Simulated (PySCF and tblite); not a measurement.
Results of a calculation; reference values are marked as such.
System: C9H8F2, numbered as in [F:1][C:2]1([F:3])[C@H:4]2[CH:5]=[CH:6][C@@H:7]3[C@H:8]([CH:9]=[CH:10]2)[C@H:11]13.

Motion: Cope rearrangement (breaking C7–C8, making C5–C10). GFN2-xTB gives an electronic barrier of 9.9 kcal/mol.

DFT energies on a tight-binding saddle of a bond shift can be off by several kcal/mol.

Q: What does PBE0/pcSseg-1 + D3(BJ), IEF-PCM water give on GFN2-xTB geometries?

A: A barrier of 15.1 kcal/mol, 5.2 above the tight-binding barrier (from unrounded values) and, with GFN2-xTB thermal terms, ΔG‡(298 K) = 14.1 kcal/mol and k = 308 s⁻¹ (1 equivalent path).

Programs: tblite and PySCF.

The calculation behind this (19 atoms in its input) needed 1.9 min of wall time on one thread of Arm Neoverse V2, with a peak memory of 1.2 GiB. The host was shared, so the time is rough.
